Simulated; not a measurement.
Results of a calculation; reference values are marked as such.
Ionisation of the mendelevium ion Md2+, [Rn] 5f13, to Md3+, [Rn] 5f12, under several functionals. Scalar-relativistic Kohn-Sham, spin-polarised, spherical densities, finite nucleus; open shells are filled with parallel spins first (spin-orbit coupling, left out, can overturn this in heavy ions); a radial shooting solver on a logarithmic mesh with Libxc functionals.

Wu-Cohen GGA: E(Md2+) (hartree) -35605.6478; Exc (hartree) -558.5342; IE (eV) 27.540; -e(HOMO) (eV) 20.065; <r> HOMO (bohr) 1.079; IE error (eV) +3.240
RPBE: E(Md2+) (hartree) -35608.6299; Exc (hartree) -561.5390; IE (eV) 27.441; -e(HOMO) (eV) 19.972; <r> HOMO (bohr) 1.079; IE error (eV) +3.141
PBEsol: E(Md2+) (hartree) -35599.5168; Exc (hartree) -552.4942; IE (eV) 27.544; -e(HOMO) (eV) 20.068; <r> HOMO (bohr) 1.079; IE error (eV) +3.244
BP86: E(Md2+) (hartree) -35610.9075; Exc (hartree) -563.7623; IE (eV) 27.603; -e(HOMO) (eV) 20.128; <r> HOMO (bohr) 1.079; IE error (eV) +3.303
B86b exchange with PBE correlation: E(Md2+) (hartree) -35609.7537; Exc (hartree) -562.6206; IE (eV) 27.524; -e(HOMO) (eV) 20.054; <r> HOMO (bohr) 1.079; IE error (eV) +3.224
LDA (Slater exchange, Perdew-Wang correlation): E(Md2+) (hartree) -35590.6871; Exc (hartree) -543.7626; IE (eV) 27.809; -e(HOMO) (eV) 20.331; <r> HOMO (bohr) 1.080; IE error (eV) +3.509
exchange-only PBE: E(Md2+) (hartree) -35601.2586; Exc (hartree) -554.0604; IE (eV) 26.136; -e(HOMO) (eV) 18.761; <r> HOMO (bohr) 1.085; IE error (eV) +1.836
MS2 meta-GGA: E(Md2+) (hartree) -35607.2183; Exc (hartree) -558.2864; IE (eV) 27.485; -e(HOMO) (eV) 20.017; <r> HOMO (bohr) 1.079; IE error (eV) +3.185
PBE: E(Md2+) (hartree) -35607.6984; Exc (hartree) -560.5871; IE (eV) 27.509; -e(HOMO) (eV) 20.040; <r> HOMO (bohr) 1.079; IE error (eV) +3.209
exchange-only LDA: E(Md2+) (hartree) -35579.8016; Exc (hartree) -532.7812; IE (eV) 26.061; -e(HOMO) (eV) 18.674; <r> HOMO (bohr) 1.085; IE error (eV) +1.761

NIST Atomic Spectra Database: 24.3 eV (semi-empirical). Closest: exchange-only LDA. The Delta-SCF values span 1.75 eV, the total energies 31.11 hartree. The highest occupied level is 5f. Open shells are spherical and high-spin; term and fine-structure splittings are not resolved. Spin-orbit splitting is averaged out at the scalar-relativistic level.

Time and hardware: 20 timed runs behind this took 0.3 to 0.34 s of wall time each (median 0.34 s), on one thread (processor not recorded).
